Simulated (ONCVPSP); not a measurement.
**Transferability test, ONCV potential for Tl (Z = 81)**

```
Element                 : Tl
Generator               : ONCVPSP 4.0.1
Type                    : optimised norm-conserving Vanderbilt (ONCV)
Functional              : PBE
Relativity              : scalar-relativistic
Frozen core             : [Xe] 4f14
Valence charge          : 13
Reference configuration : 5d10 6s2 6p1
Partial waves           : 6s: rc 1.95 bohr, ncon 4, nbas 7, qcut 2.9 1/bohr, 2 projectors, debl 2.7 Ha; 6p: rc 2.70 bohr, ncon 4, nbas 8, qcut 3 1/bohr, 2 projectors, debl 2.5 Ha; 5d: rc 1.65 bohr, ncon 4, nbas 9, qcut 9.1 1/bohr, 2 projectors, debl 1.4 Ha
Local potential         : polynomial inside 1.15 bohr (lpopt 1, dvloc0 3 Ha)
Core correction         : none
```

Energies are relative to the spin-unpolarised reference configuration 5d10 6s2 6p1; without spin polarisation the order of configurations can differ from experiment. Not all tests gave a result: 1 of 4 tests not solved or not reliable.

```tsv
valence configuration	charge	ΔE all-electron (eV)	error AE − PS (meV)
5d10 6s2 6p0	+1	5.167	-2.5
5d10 6s1 6p0	+2	25.947	-6.6
5d10 6s1 6p1	+1	13.445	-2.1
```

Note: ghosts flagged at negative energy: s at -47.4 eV; GHOST(+) flagged for p at 27.4 eV. A true bound ghost makes a file unfit for plane-wave use.

The ONCVPSP run behind this took 5.1 s (wall time) on one thread (processor not recorded).
